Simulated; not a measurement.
Ideal-gas functions of `FC1C=N[SiH2]1` at 800 K and 1 bar, from a frequency run at PBE0-D4/def2-TZVP.

Molar mass 89.14 g/mol, point group C1 (symmetry number 1), electronic degeneracy 1, moments of inertia 68.377, 136.988, 187.208 u Å². Harmonic wavenumbers (cm⁻¹, unscaled): 177, 273, 399, 555, 586, 649, 701, 785, 824, 903, 961, 1036, 1127, 1138, 1299, 1347, 1624, 2222, 2254, 3059, 3068.

Use S(trans) = R[1.5 ln M + 2.5 ln T − 1.1517]; rotational temperatures θ = 24.2544 K / I; S(rot) = R[ln(√π/σ · √(T³/θAθBθC)) + 1.5]; for each mode x = 1.438777 ν̃/T, S = R[x/(eˣ − 1) − ln(1 − e⁻ˣ)] and H = RT x/(eˣ − 1); 1 cm⁻¹ = 0.0119627 kJ/mol; R = 8.31446 J/(mol·K).

Q: By hand: the entropy, in J/(mol·K).

A: Translation 185.4. Rotation: θ = 0.3547, 0.1771, 0.1296 K, giving 120.6. Vibration, mode by mode: 17.87, 14.31, 11.25, 8.67, 8.25, 7.49, 6.92, 6.10, 5.77, 5.14, 4.73, 4.25, 3.73, 3.67, 2.92, 2.73, 1.84, 0.78, 0.74, 0.22, 0.22, in all 117.6. Electronic 0.0. Sum 423.6 J/(mol·K).

Q: By hand: H − E and G − E in kJ/mol, counted from the electronic energy.

A: Zero-point energy ½ × 24987 × 0.0119627 = 149.5; thermal vibration 52.8; translation, rotation and pV give 4 RT = 26.6. H − E = 228.9 kJ/mol, and G − E = 228.9 − 800 × 423.6/1000 = -110.0 kJ/mol.

Vibration gives 28 % of the entropy. The sum counts one conformer and one mirror image; others add a mixing term.

Wall-clock times of runs on this molecule (9 atoms): PBE0-D4/def2-TZVP relaxation, 33 s; PBE0-D4/def2-TZVP vibrational analysis, 2.4 min. They ran on 2 threads of AMD EPYC 7B13. The hosts were shared, and the program was a development build.
